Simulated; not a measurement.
Program: an electronic-structure code.

Input file:

```yaml
crystal:
  periodic: [false, false, false]
  atoms:
    - { symbol: O, position_ang: [-0.4852, 1.725403, 1.431567] }
    - { symbol: C, position_ang: [-0.303867, 0.555292, 0.828321] }
    - { symbol: Cl, position_ang: [-0.773987, -0.793144, 1.841606] }
    - { symbol: C, position_ang: [0.179364, 0.418957, -0.400294] }
    - { symbol: Ga, position_ang: [0.507383, -1.217639, -1.423761] }
    - { symbol: H, position_ang: [-0.836959, 1.623111, 2.302658] }
    - { symbol: H, position_ang: [0.410584, 1.377282, -0.857354] }
    - { symbol: H, position_ang: [1.090589, -1.042221, -2.87648] }
    - { symbol: H, position_ang: [0.212102, -2.647041, -0.846262] }
basis:
  gaussian: { orbitals: def2-SVP }
hamiltonian:
  xc: hf
neb:
  order_check: false
  images: 7
  f_tol: 0.5
  max_iterations: 8
  final_atoms:
    - { symbol: O, position_ang: [-0.79694557, 1.38511172, 1.7244463] }
    - { symbol: C, position_ang: [-0.51724114, 0.43741023, 0.83334597] }
    - { symbol: Cl, position_ang: [-1.554779, -0.94650351, 1.10666676] }
    - { symbol: C, position_ang: [0.37218182, 0.42426298, -0.14331517] }
    - { symbol: Ga, position_ang: [0.5300412, -1.17609437, -1.30452075] }
    - { symbol: H, position_ang: [-0.23874275, 2.13638126, 1.58264941] }
    - { symbol: H, position_ang: [0.9796646, 1.32017315, -0.25068807] }
    - { symbol: H, position_ang: [-0.3151838, -1.26230641, -2.62851627] }
    - { symbol: H, position_ang: [1.54101365, -2.31843504, -0.92006719] }
  initial_path:
    images:
      - { positions_ang: [[-0.4852, 1.725403, 1.431567], [-0.303867, 0.555292, 0.828321], [-0.773987, -0.793144, 1.841606], [0.179364, 0.418957, -0.400294], [0.507383, -1.217639, -1.423761], [-0.836959, 1.623111, 2.302658], [0.410584, 1.377282, -0.857354], [1.090589, -1.042221, -2.87648], [0.212102, -2.647041, -0.846262]] }
      - { positions_ang: [[-0.56335196, 1.68792713, 1.4263405], [-0.32697129, 0.58084807, 0.75402748], [-0.8976602, -0.82322311, 1.5380598], [0.2763837, 0.48621344, -0.39440679], [0.48638777, -1.20870353, -1.34265636], [-0.76691326, 1.55738192, 2.30694824], [0.58740408, 1.43655869, -0.76203886], [0.714209, -1.14993569, -2.75179495], [0.49052118, -2.56706692, -0.77447805]] }
      - { positions_ang: [[-0.64150393, 1.65045126, 1.42111399], [-0.35007559, 0.60640414, 0.67973396], [-1.0213334, -0.85330221, 1.2345136], [0.3734034, 0.55346988, -0.38851958], [0.46539253, -1.19976806, -1.26155172], [-0.69686752, 1.49165285, 2.31123848], [0.76422415, 1.49583538, -0.66672372], [0.33782899, -1.25765038, -2.62710991], [0.76894035, -2.48709285, -0.7026941]] }
      - { positions_ang: [[-0.71965589, 1.61297539, 1.41588749], [-0.37317988, 0.63196021, 0.60544044], [-1.1450066, -0.88338132, 0.9309674], [0.4704231, 0.62072631, -0.38263237], [0.4443973, -1.1908326, -1.18044708], [-0.62682178, 1.42592377, 2.31552871], [0.94104423, 1.55511208, -0.57140858], [-0.03855101, -1.36536507, -2.50242486], [1.04735953, -2.40711877, -0.63091015]] }
      - { positions_ang: [[-0.79780785, 1.57549951, 1.41066098], [-0.39628418, 0.65751628, 0.53114692], [-1.2686798, -0.91346042, 0.6274212], [0.5674428, 0.68798275, -0.37674516], [0.42340207, -1.18189713, -1.09934244], [-0.55677604, 1.36019469, 2.31981895], [1.11786431, 1.61438877, -0.47609345], [-0.41493102, -1.47307976, -2.37773981], [1.32577871, -2.32714469, -0.5591262]] }
      - { positions_ang: [[-0.79759228, 1.52790257, 1.48910731], [-0.42652342, 0.60248977, 0.60669669], [-1.3402046, -0.92172119, 0.74723259], [0.51862756, 0.62205281, -0.31838766], [0.45006185, -1.18044644, -1.15063702], [-0.47726772, 1.55424134, 2.13552657], [1.08331438, 1.54083486, -0.4197421], [-0.38999421, -1.42038643, -2.44043393], [1.37958744, -2.32496728, -0.64936145]] }
      - { positions_ang: [[-0.79737671, 1.48030562, 1.56755364], [-0.45676266, 0.54746325, 0.68224645], [-1.4117294, -0.92998197, 0.86704398], [0.46981231, 0.55612287, -0.26003016], [0.47672163, -1.17899575, -1.2019316], [-0.39775939, 1.74828798, 1.95123418], [1.04876445, 1.46728096, -0.36339076], [-0.36505741, -1.36769309, -2.50312804], [1.43339618, -2.32278987, -0.7395967]] }
      - { positions_ang: [[-0.79716114, 1.43270867, 1.64599997], [-0.4870019, 0.49243674, 0.75779621], [-1.4832542, -0.93824274, 0.98685537], [0.42099706, 0.49019292, -0.20167267], [0.50338141, -1.17754506, -1.25322617], [-0.31825107, 1.94233462, 1.7669418], [1.01421452, 1.39372705, -0.30703942], [-0.3401206, -1.31499975, -2.56582216], [1.48720491, -2.32061245, -0.82983194]] }
      - { positions_ang: [[-0.79694557, 1.38511172, 1.7244463], [-0.51724114, 0.43741023, 0.83334597], [-1.554779, -0.94650351, 1.10666676], [0.37218182, 0.42426298, -0.14331517], [0.5300412, -1.17609437, -1.30452075], [-0.23874275, 2.13638126, 1.58264941], [0.9796646, 1.32017315, -0.25068807], [-0.3151838, -1.26230641, -2.62851627], [1.54101365, -2.31843504, -0.92006719]] }
  spring: -5.0
```

Run as:

```bash
$ dft run input.yaml --threads 2 --pin off --max-ram 3072MiB --backend cpu --events-out ev --progress --plain --runs-dir out
```

**Question.** Does this input run?

**Answer.** The input was rejected before any iteration.

```
Error: invalid value for `neb.spring`: must be finite and > 0; got -5 eV/Å²
```

Timing: the run behind this (9 atoms in its input) lasted 0.02 s of wall time on 2 threads of Intel Xeon Platinum 8488C (Sapphire Rapids). The host was shared, and the program was a development build.
